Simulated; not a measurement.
Reactions of C2H6BCl (`CB(C)Cl`).

Isolated molecules relaxed with PBE0-D4/def2-TZVP; ΔE leaves out vibrations. CCSD(T)/CBS adds triple-zeta CCSD(T) − MP2 to the extrapolated MP2 energy (def2 sets, frozen cores). This one scheme is used for every species, atoms too. DFT in def2-TZVPP. No spin–orbit coupling; open shells (•) take unrestricted orbitals. Spin–orbit coupling would lower the free atoms: a little for Cl. For Se outer-core shells are correlated without core-valence functions, so the limit isn't a true one: a few kJ/mol of doubt a bond, and 10 to 20 or more in all where bonds break to atoms. Scalar relativity is left out up to krypton. Each species was taken in one conformer, which may not be the lowest.

```csv
reaction,PBE-D4 (kcal/mol),MP2/CBS(def2) (kcal/mol)
`CB(C)Cl` → `C[B]Cl`• + `[CH3]`•,106.8,112.4
`CB(C)Cl` + `OC(O)[SeH]` → `COC(O)[SeH]` + `CBCl`,23.4,23.6
`CB(C)Cl` → `C[B]C`• + Cl•,127.2,133.4
`CB(C)Cl` → `CBCl` + `[CH2]` (triplet),118.4,120.0
```

**Question.** Give the CCSD(T)/CBS values in the same order. (Best estimate.)

**Answer.** The program gave: 109.1, 22.3, 128.1, 116.6 kcal/mol.

Largest T1 diagnostic: 0.014, for `C[B]Cl`•.

Wall times of runs on species here (3 to 11 atoms): PBE-D4/def2-TZVPP single point (8 runs), 0.45 to 3.5 s each; PBE0-D4/def2-TZVP vibrational analysis (8 runs), 1.9 s to 2.9 min each. They ran on 2 to 4 threads of various AMD EPYC, Arm Neoverse and Intel Xeon processors (where recorded). Some hosts were shared, and the program was a development build.
